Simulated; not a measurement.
Geometry optimisation, DFT PBE, scalar-relativistic, plane waves, PAW.

Input:

```yaml
crystal:
  lattice:
    - [5.32, 0.0, 0.0]
    - [-3.99, 6.910883, 0.0]
    - [0.0, 0.0, 4.93696]
  atoms:
    - { symbol: Zn, position: [0.0, 0.0, 0.0] }
    - { symbol: Zn, position: [0.16666666, 0.22222221, 0.5] }
    - { symbol: Zn, position: [-1.0e-08, 0.33333332, 0.0] }
    - { symbol: Zn, position: [0.16666665, 0.55555553, 0.5] }
    - { symbol: Zn, position: [-2.0e-08, 0.66666664, 0.0] }
    - { symbol: Zn, position: [0.16666664, 0.88888885, 0.5] }
    - { symbol: Zn, position: [0.5, 0.0, 0.0] }
    - { symbol: Zn, position: [0.66666666, 0.22222221, 0.5] }
    - { symbol: Zn, position: [0.49999999, 0.33333332, 0.0] }
    - { symbol: Zn, position: [0.66666665, 0.55555553, 0.5] }
    - { symbol: Zn, position: [0.49999998, 0.66666664, 0.0] }
    - { symbol: Zn, position: [0.66666664, 0.88888885, 0.5] }
    - { symbol: Li, position: [0.16602852, 0.55996483, -0.15247709] }
basis:
  ecutwfc: 420.0
kpoints:
  mp_grid: { grid: [4, 3, 3] }
hamiltonian:
  xc: pbe
scf:
  occupations: { method: fermi_dirac, width: 0.05 }
  lower_state_search: "off"
relax:
  f_tol: 0.03
  max_steps: 60
  adjacent_minimum: "off"
```

Launched with:

```bash
$ dft run input.yaml --threads 4 --pin off --max-ram 10240MiB --backend cpu --events-out ev --progress --plain --runs-dir out
```

Where does it end, and by what steps?

It converged. Limits of this set-up: coarse k mesh, a small cell, in which the defect meets its images, a typed lattice constant that wasn't relaxed here. After 13 steps the energy has fallen by 7.094 eV; Zn3 moved furthest, 1.29 Å. Parted: Zn3–Zn11 (2.66 → 4.11 Å), Zn4–Zn8 (2.66 → 4.11 Å). Joined: Zn1–Zn8 (3.94 → 2.64 Å), Zn1–Li13 (4.10 → 2.96 Å), Zn2–Zn7 (3.94 → 2.86 Å), Zn3–Zn10 (3.94 → 2.78 Å), Zn4–Zn9 (3.94 → 2.78 Å), Zn5–Zn12 (3.94 → 2.86 Å).

```json
{"step": "0", "energy less start (eV)": "0.0000", "largest force component (eV/Å)": "6.415", "accepted": "yes"}
{"step": "1", "energy less start (eV)": "-2.1733", "largest force component (eV/Å)": "4.753", "accepted": "yes"}
{"step": "2", "energy less start (eV)": "-4.3345", "largest force component (eV/Å)": "3.279", "accepted": "yes"}
{"step": "3", "energy less start (eV)": "-5.3962", "largest force component (eV/Å)": "1.640", "accepted": "yes"}
{"step": "4", "energy less start (eV)": "-5.8413", "largest force component (eV/Å)": "0.614", "accepted": "yes"}
{"step": "5", "energy less start (eV)": "-6.0527", "largest force component (eV/Å)": "0.301", "accepted": "yes"}
{"step": "6", "energy less start (eV)": "-6.2231", "largest force component (eV/Å)": "0.231", "accepted": "yes"}
{"step": "7", "energy less start (eV)": "-6.3849", "largest force component (eV/Å)": "0.279", "accepted": "yes"}
{"step": "8", "energy less start (eV)": "-6.5758", "largest force component (eV/Å)": "0.166", "accepted": "yes"}
{"step": "9", "energy less start (eV)": "-6.7380", "largest force component (eV/Å)": "0.210", "accepted": "yes"}
{"step": "10", "energy less start (eV)": "-6.9151", "largest force component (eV/Å)": "0.221", "accepted": "yes"}
{"step": "11", "energy less start (eV)": "-7.0286", "largest force component (eV/Å)": "0.113", "accepted": "yes"}
{"step": "12", "energy less start (eV)": "-7.0923", "largest force component (eV/Å)": "0.042", "accepted": "yes"}
{"step": "13", "energy less start (eV)": "-7.0944", "largest force component (eV/Å)": "0.006", "accepted": "yes"}
```

```xyz
13
Lattice="5.3200 0.0000 0.0000 -3.9900 6.9109 0.0000 0.0000 0.0000 4.9370" Properties=species:S:1:pos:R:3
Zn -0.254 0.485 -0.444
Zn 0.343 1.577 2.240
Zn -1.986 2.104 1.088
Zn -0.679 4.163 1.454
Zn -3.008 4.690 0.302
Zn -2.408 5.780 2.986
Zn 2.131 -0.039 0.692
Zn 2.756 1.043 3.348
Zn 1.015 2.586 -0.083
Zn 1.640 3.680 2.626
Zn -0.100 5.224 -0.805
Zn 0.530 6.303 1.851
Li -1.331 3.133 -1.197
```

Whether the end is a true minimum wasn't checked by a vibrational analysis.

Run time: 34 s on 4 threads of AMD EPYC 9R45 96-Core Processor (Zen 5) (shared host), peak memory 0.82 GiB.
